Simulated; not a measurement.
Total energies of (Me2Ga-mu-TeMe)2 (C6H18Ga2Te2) from the program at PBE-D4/def2-SVP, gas phase (1 Eh = 27.2114 eV = 2625.5 kJ/mol). The reference geometry is relaxed at PBE0-D4/def2-SVP.

```
                 state   geometry  energy (Eh)
      charge 0 singlet  reference  -4623.74634
      charge 1 doublet  reference  -4623.47146
     charge -1 doublet  reference  -4623.72640
free Ga atom (doublet)          –  -1924.26790
 free C atom (triplet)          –    -37.75124
free Te atom (triplet)          –   -267.96343
 free H atom (doublet)          –     -0.49863
```

In the def2 sets Te takes a core potential; there is no spin–orbit coupling.

**Question.** Work out the vertical ionisation energy to the doublet.

**Answer.** E(charge 1 doublet) − E(charge 0 singlet) = -4623.47146 − (-4623.74634) = 0.27488 Eh = 7.48 eV. For comparison, −ε of the highest occupied level is 5.35 eV at this level, 2.13 eV less.

**Question.** Work out the vertical electron affinity, to the doublet.

**Answer.** E(charge 0 singlet) − E(charge -1 doublet) = -4623.74634 − (-4623.72640) = -0.01994 Eh = -0.54 eV; negative, so the extra electron isn't bound. The basis lacks diffuse functions, which makes affinities too small.

**Question.** Give the fundamental gap IE − EA, the Mulliken electronegativity (IE + EA)/2 and the hardness (IE − EA)/2.

**Answer.** From the values in Eh: IE − EA = 0.27488 − (-0.01994) = 0.29482 Eh = 8.02 eV; (IE + EA)/2 = 3.47 eV; (IE − EA)/2 = 4.01 eV. The HOMO–LUMO gap of the same run is 4.03 eV, 3.99 eV smaller than the fundamental gap.

**Question.** What is the binding energy per atom against free atoms?

**Answer.** Atoms: 2 × (-1924.26790) + 6 × (-37.75124) + 2 × (-267.96343) + 18 × (-0.49863) = -4619.94544 Eh. Binding: -4619.94544 − (-4623.74634) = 3.80090 Eh = 103.43 eV, or 3.69 eV for each of 28 atoms (no zero-point energy, no counterpoise term).

At PBE-D4/def2-SVP the gap within one spin of the charge 1 doublet nearly closes, so an electron or hole may be smeared out by delocalisation error. At PBE-D4/def2-SVP the highest occupied level of the charge -1 doublet lies above zero (up to 2.50 eV). By energy differences it is unbound by 0.54 eV (vertical, to the charge 0 singlet, at PBE-D4/def2-SVP) and held by the finite basis.

Time and hardware: 3 timed runs behind this (PBE-D4/def2-SVP single point; inputs of 28 atoms) took 7.5 to 18 s of wall time each, on 4 threads of Arm Neoverse V2. Launch command: `dft run in.yaml --threads 4 --pin off --events-out ev --progress --plain --max-ram 6963MiB`. The hosts were shared, so the times are rough. The program was a development build.
